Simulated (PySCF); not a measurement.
PySCF was given this input for trans-1,2-dichloroethylene, with the atoms displaced from equilibrium, which breaks the symmetry that would make the dipole moment vanish:
```python
from pyscf import gto, scf, dft

mol = gto.M(
    atom='''
Cl    2.224087    0.380646   -0.014178
C     0.540191   -0.315537   -0.000565
C    -0.632745    0.453531    0.082247
Cl   -2.086022   -0.311559    0.022939
H     0.500811   -1.478056   -0.054490
H    -0.676398    1.384362   -0.030781
''',
    basis='6-31g',
    charge=0,
    spin=0,
    verbose=3,
)

mf = dft.RKS(mol)
mf.xc = 'pbe'
mf.kernel()
g = mf.nuc_grad_method()
grad = g.kernel()
```

Task: Predict the Mulliken (on the basis functions themselves) charges in atom order from PBE/6-31G, gradient (PySCF).

Result: Cl1 0.07, C2 -0.30, C3 -0.35, Cl4 0.16, H5 0.21, H6 0.21

Task: What dipole moment does PBE/6-31G, gradient give?

Result: 0.63 D

Task: Give the HOMO-LUMO gap at the level PBE/6-31G, gradient.

Result: 4.25 eV

Task: What nuclear repulsion energy does PBE/6-31G, gradient give?

Result: 173.4253 Eh

Task: What number of basis functions does PBE/6-31G, gradient give?

Result: 48

Task: Roughly what does it cost on one core?

Result: roughly 11 core-seconds.
